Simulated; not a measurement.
Reactions of BrHZn, SMILES `[ZnH][Br]`.

Computed with an electronic-structure code on PBE0-D4/def2-TZVP structures; ΔE is electronic, products minus reactants. CCSD(T)/CBS is the MP2 limit (def2-TZVPP, def2-QZVPP) plus CCSD(T) − MP2 in def2-TZVPP, frozen cores. This one scheme is used for every species. Double bonds are as drawn, so ΔE can hold a change between cis and trans. Functionals use def2-TZVPP. For Br outer-core shells are correlated without core-valence functions, which leaves a few kJ/mol of doubt a bond. Scalar relativity is left out up to krypton. One conformer a species, not always the lowest. Close contacts that the SMILES don't draw, and that count in the energies: Zn···O 2.23 Å in `OC[O][Zn][Br]`.

| reaction | r2SCAN-D4 (eV) | PBE-D4 (eV) | MP2/CBS(def2) (eV) | B2PLYP (eV) | CCSD(T)/CBS(def2) (eV) |
| --- | --- | --- | --- | --- | --- |
| `[ZnH][Br]` + `C/C=C\F` → `C/C=[C](/F)[ZnH]` + HBr | 1.77 | 1.65 | 1.81 | 1.79 | 1.81 |
| `[ZnH][Br]` + H–F → `[F][ZnH]` + HBr | 0.70 | 0.67 | 0.81 | 0.69 | 0.78 |
| `[ZnH][Br]` + `[F][Al]([F])[Cl]` → `[Cl][Zn][Br]` + `[F][AlH][F]` | 0.37 | 0.34 | 0.23 | 0.30 | 0.22 |
| `[ZnH][Br]` + `C[SiH2]O` → `C[SiH2][O][ZnH]` + HBr | 0.86 | 0.85 | 0.86 | 0.83 | 0.86 |
| `[ZnH][Br]` + `CC(F)OCO` → `OC[O][Zn][Br]` + `CCF` | -0.68 | -0.61 | -0.88 | -0.73 | -0.84 |
| `[ZnH][Br]` + NH₃ → `[NH2][ZnH]` + HBr | 1.45 | 1.38 | 1.45 | 1.44 | 1.48 |

Largest T1 diagnostic: 0.018, for `[F][ZnH]`.

Wall times of runs on species here (2 to 13 atoms): PBE-D4/def2-TZVPP single point (16 runs), 0.2 to 4.2 s each on 2 to 4 threads, plus one NVIDIA H100 GPU for one of the runs; PBE0-D4/def2-TZVP vibrational analysis (13 runs), 1.2 s to 3.6 min each on 2 to 4 threads, plus one NVIDIA H100 GPU for one of the runs. They ran on various AMD EPYC and Arm Neoverse processors (where recorded). Some hosts and some GPUs were shared with other jobs. The program was a development build.
